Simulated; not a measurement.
Clusters of 9 atoms, doped: PBE-D4/def2-TZVP single points on relaxed structures, gas phase. Each cluster is the lowest isomer that a short search found in that spin, judged at the geometry's level, and lower ones may exist. Core potentials for Nb, Ta, no spin–orbit coupling. HOMO and LUMO are taken over both spins. Singlets are spin-restricted. The structures are stationary points that may keep the symmetry of their start. Remarks come from the PBE and PBE0 runs and from stability tests at other levels; not every state was tested. HOMO above LUMO (over both spins in singlets and doublets, within one spin in higher multiplets; at PBE or PBE0), or a gap under 0.15 eV within one spin, warns that the state may not be the lowest or that an electron is smeared out.

| species | atoms | state | geometry | HOMO (eV) | LUMO (eV) | gap (eV) | lowest of the spins relaxed | point group (within 0.1 Å) | remarks |
| --- | --- | --- | --- | --- | --- | --- | --- | --- | --- |
| C8S⁺ | 9 | doublet | PBE0-D4/def2-SVP | -10.43 | -10.33 | 0.10 | – | C∞v | gap within one spin near zero |
| B8N⁺ | 9 | singlet | PBE0-D4/def2-SVP | -11.37 | -10.77 | 0.60 | singlet, of singlet/triplet/quintet | Cs | – |
| TaC8⁺ | 9 | singlet | PBE-D4/def2-SVP | -9.48 | -9.20 | 0.28 | – | Cs | restricted SCF unstable in HF |
| SiB8 | 9 | singlet | B3LYP-D4/def2-SVP | -5.84 | -4.93 | 0.92 | – | Cs | restricted SCF unstable in HF |
| B8C | 9 | singlet | PBE0-D4/def2-SVP | -5.98 | -3.46 | 2.51 | – | – | restricted SCF unstable in HF |
| NbC8⁺ | 9 | singlet | PBE-D4/def2-SVP | -9.59 | -8.89 | 0.70 | – | Cs | restricted SCF unstable in HF |

The gap (eV) runs from 0.10 (C8S⁺) to 2.51 (B8C).

Cost: 25 of the runs behind this (inputs of 9 atoms) took 2.5 to 62 s of wall time each (median 8.5 s), on 2 to 4 threads of various AMD EPYC, Arm Neoverse and Intel Xeon processors, plus one NVIDIA H100 GPU for 4 of the runs. The hosts and some GPUs were shared with other jobs. The program was a development build.
